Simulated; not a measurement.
Reactions of CH7FSSi2 (`C[SiH](F)S[SiH3]`).

Isolated molecules relaxed with PBE0-D4/def2-TZVP; ΔE leaves out vibrations. CCSD(T)/CBS adds triple-zeta CCSD(T) − MP2 to the extrapolated MP2 energy (def2 sets, frozen cores). This one scheme is used for every species. DFT in def2-TZVPP. No spin–orbit coupling; open shells (•) take unrestricted orbitals. For As outer-core shells are correlated without core-valence functions, which leaves a few kJ/mol of doubt a bond. Scalar relativity is left out up to krypton. One conformer a species, not always the lowest.

```
                                                                   reaction  CCSD(T)/CBS(def2) (kJ/mol)
  `C[SiH](F)S[SiH3]` + `N[SiH](Cl)Cl` → `C[SiH](F)N[SiH](Cl)Cl` + `[SiH3]S`                          -6
                        `C[SiH](F)S[SiH3]` + H–F → `F[SiH](F)S[SiH3]` + CH₄                        -144
                                  `C[SiH](F)S[SiH3]` → `C[Si]F` + `[SiH3]S`                           ?
                    `C[SiH](F)S[SiH3]` + `BBO` → `BBO[SiH](C)F` + `[SiH3]S`                         -36
            `C[SiH](F)S[SiH3]` + `F[SiH3]` → `C[SiH](F)[SiH2]F` + `[SiH3]S`                          94
                       `C[SiH](F)S[SiH3]` + HCl → `C[SiH](F)Cl` + `[SiH3]S`                           ?
                             `C[SiH](F)S[SiH3]` → `[SiH3][S]`• + `C[SiH]F`•                         413
 `C[SiH](F)S[SiH3]` + `[SiH3]C[AsH2]` → `[SiH3]C[AsH][SiH3]` + `C[SiH](F)S`                           ?
`C[SiH](F)S[SiH3]` + `FC1C[SiH2]1` → `F[C@H]1C[Si@H]1[SiH3]` + `C[SiH](F)S`                          48
    `C[SiH](F)S[SiH3]` + `OB(O)[SiH3]` → `OB([SiH3])O[SiH3]` + `C[SiH](F)S`                         -39
```

(1) Fill in the missing values. (Best estimate.)

Largest T1 diagnostic: 0.014, for `[SiH3][S]`•.

Answers

(1) The program gave: `C[SiH](F)S[SiH3]` → `C[Si]F` + `[SiH3]S`: +270.7 kJ/mol; `C[SiH](F)S[SiH3]` + HCl → `C[SiH](F)Cl` + `[SiH3]S`: -35.9 kJ/mol; `C[SiH](F)S[SiH3]` + `[SiH3]C[AsH2]` → `[SiH3]C[AsH][SiH3]` + `C[SiH](F)S`: +33.8 kJ/mol.

Wall-clock times of runs on species here (2 to 13 atoms): PBE0-D4/def2-TZVPP single point (23 runs), 0.15 to 9 s each on 2 to 4 threads, plus one NVIDIA H100 GPU for one of the runs; PBE0-D4/def2-TZVP relaxation (23 runs), 0.65 to 89 s each on 2 to 4 threads, plus one NVIDIA H100 GPU for one of the runs; CCSD(T)/def2-TZVPP single point (23 runs), 0.25 s to 18 min each on 2 to 4 threads, plus one NVIDIA H100 GPU for 2 of the runs; PBE0-D4/def2-TZVP vibrational analysis (18 runs), 1.2 s to 3.7 min each on 2 to 4 threads. They ran on various AMD EPYC and Arm Neoverse processors (where recorded). Some hosts and some GPUs were shared with other jobs. The program was a development build.
